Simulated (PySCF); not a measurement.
## Lu(NCS)3 at several levels of theory

Computed with PySCF 2.14.0 (density fitting, no spin-orbit coupling) at the geometry relaxed with B3LYP:

```xyz
10
Lu(NCS)3 (singlet in the valence; each metal's 4f electrons, 14 of them, lie in its core potential, out of spins and levels)
Lu    0.0000    0.0000    0.0000
N     2.1367    0.0000    0.0000
C     3.3444    0.0000    0.0000
S     4.9262    0.0000    0.0000
N    -1.0683    1.8504    0.0000
C    -1.6722    2.8964    0.0000
S    -2.4631    4.2662    0.0000
N    -1.0684   -1.8504    0.0000
C    -1.6722   -2.8964    0.0000
S    -2.4631   -4.2662    0.0000
```

| level | basis | state | HOMO (eV) | gap (eV) | charge on Lu1 (e) | population of f-type functions on Lu1 (polarisation alone where 4f lies in the core) | dipole about the centre of mass (D) | largest force component (eV/Å) |
| --- | --- | --- | --- | --- | --- | --- | --- | --- |
| B3LYP | Lu lcecp-1-SVP with ECP60, N def2-SVP, C def2-SVP, S def2-SVP | singlet | -7.00 | 3.80 | 1.21 | 0.05 | 0.00 | 0.01 |
| PBE0 | the same | singlet | -7.34 | 4.41 | 1.30 | 0.05 | 0.00 | 0.29 |
| B3LYP | Lu lcecp-1-TZVP with ECP60, N def2-TZVP, C def2-TZVP, S def2-TZVP | singlet | -7.16 | 3.85 | 1.76 | 0.05 | 0.00 | 0.92 |

In the lcecp rows the 4f levels are missing from HOMO and gap, and the state counts the valence alone.

Charges are Mulliken's, which hang on the basis. The relaxation used the grid (50, 194), these runs (75, 302) or, all-electron (x2c bases, spin-free X2C Hamiltonian), (99, 590).

Question: A further run in the first row's basis gives HOMO (eV) -9.82, gap (eV) 9.34, charge on Lu1 (e) 1.72, population of f-type functions on Lu1 (polarisation alone where 4f lies in the core) 0.06, dipole about the centre of mass (D) 0.00, largest force component (eV/Å) 3.28. Which level was it?
A. HF
B. wB97X
C. CAM-B3LYP

Answer: A. The others give HOMO -9.49 eV (wB97X); -8.43 eV (CAM-B3LYP).

In the first row's basis the gap widens with exact exchange: 3.8 to 4.4 eV for B3LYP, PBE0 (a fixed share); 6.3 to 9.3 eV for CAM-B3LYP, wB97X, Hartree–Fock (rising or full at long range).

An lcecp potential fixes the number of 4f electrons, so in runs with it no electron can move into or out of that shell.

Timing: 6 timed runs behind this (inputs of 10 atoms) took 7.5 to 50 s of wall time each (median 21 s), on 4 threads of Intel Xeon 6975P-C (Granite Rapids). The hosts were shared with other jobs.
